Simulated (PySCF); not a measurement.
## Telling isomers of C₆H₁₄O₂Si apart by NMR

Method: PBE0/pcSseg-1 with gauge-including orbitals, geometry from GFN2-xTB, in PySCF 2.14.0 with density-fitted response routines (in vacuum, a single conformation, rapidly exchanging positions averaged, no relativistic terms).

References, each an isolated molecule treated in the same way: TMS for ¹H (σref 31.72), ¹³C (σref 186.93). Where no couplings were computed, multiplicities follow the n + 1 count of equivalent neighbours, and m marks all less simple cases (inequivalent or close neighbours, rings, F or P nearby). Shifts are as computed. Against solution values, carbons near 30 ppm lie about +3 ppm off and those near 130 ppm about +5 ppm. Of 1309 compounds with measured shifts, 239 miss one by over three times the rms of a fit or turn the order of signals round; such compounds aren't used in these exercises. OH and NH positions are gas-phase values without hydrogen bonding to other molecules.

(1) Tabulate the signals of `CO[C@H](OC1CC1)[SiH2]C`, `CO[C@@H]1C[C@@H]([C@@H](C)O)[SiH2]1`, `CC(C)(C)C(=O)C[SiH2]O`, `C[Si@H](OC=O)C(C)(C)C` and their relative energies.

(2) What is the quickest way to tell CO[C@H](OC1CC1)[SiH2]C from CC(C)(C)C(=O)C[SiH2]O?

(3) What is the quickest way to tell CO[C@H](OC1CC1)[SiH2]C from C[Si@H](OC=O)C(C)(C)C?

(4) What is the quickest way to tell CO[C@@H]1C[C@@H]([C@@H](C)O)[SiH2]1 from C[Si@H](OC=O)C(C)(C)C?

Answers

(1) 
```tsv
SMILES	carbon types	δC	δH	E rel. (kcal/mol)
CO[C@H](OC1CC1)[SiH2]C	2×CH 2×CH2 2×CH3	109.2, 64.7, 62.0, 10.3, 9.1, -11.4	4.53 (m, 1H), 4.02 (m, 1H), 3.99 (m, 1H), 3.94 (s, 3H), 3.05 (m, 1H), 0.89 (m, 1H), 0.80 (m, 1H), 0.68 (m, 1H), 0.34 (m, 1H), 0.19 (m, 3H)	81.1
CO[C@@H]1C[C@@H]([C@@H](C)O)[SiH2]1	3×CH 1×CH2 2×CH3	77.4, 74.9, 59.9, 36.3, 32.9, 26.6	4.69 (m, 1H), 4.55 (m, 1H), 3.92 (m, 1H), 3.60 (m, 1H), 3.31 (m, 1H), 3.30 (s, 3H), 2.51 (m, 1H), 1.33 (m, 1H), 1.12 (d, 3H), -0.75 (br s, 1H)	74.4
CC(C)(C)C(=O)C[SiH2]O	2×C 1×CH2 3×CH3	226.1, 47.8, 31.0, 28.3	5.02 (t, 2H), 3.69 (br s, 1H), 2.41 (t, 2H), 1.19 (s, 9H)	10.2
C[Si@H](OC=O)C(C)(C)C	1×C 1×CH 4×CH3	165.9, 27.3, 21.2, -5.8	8.13 (s, 1H), 5.09 (q, 1H), 1.03 (s, 9H), 0.40 (d, 3H)	0.0
```

Energies are electronic energies at PBE0/pcSseg-1 on these geometries, without zero-point or thermal terms, each for the one conformer computed, which needn't be the lowest.

(2) Count the carbon signals: 6 against 4. The first has an sp3 carbon bearing two oxygens (CH) at 109.2 ppm, the second a ketone carbonyl carbon (C) at 226.1 ppm. In the proton spectra the most deshielded non-exchanging signals are 4.53 (m, 1H) and 5.02 (t, 2H).

(3) Count the carbon signals: 6 against 4. The first has a three-membered-ring carbon (CH) at 62.0 ppm, the second a fully substituted sp3 carbon bonded to Si (C) at 21.2 ppm. Their most deshielded carbons lie at 109.2 and 165.9 ppm. In the proton spectra the most deshielded non-exchanging signals are 4.53 (m, 1H) and 8.13 (s, 1H).

(4) Count the carbon signals: 6 against 4. The first has an sp3 CH bonded to O and Si at 77.4 ppm, the second a carbonyl carbon (CH) at 165.9 ppm. In the proton spectra the most deshielded non-exchanging signals are 4.69 (m, 1H) and 8.13 (s, 1H).

Time and hardware: 4 timed runs behind this (PBE0/pcSseg-1 NMR shielding; inputs of 23 atoms) took 57 s to 1.9 min of wall time each, on one thread of Arm Neoverse N1 or Arm Neoverse V1. The hosts were shared, so the times are rough.
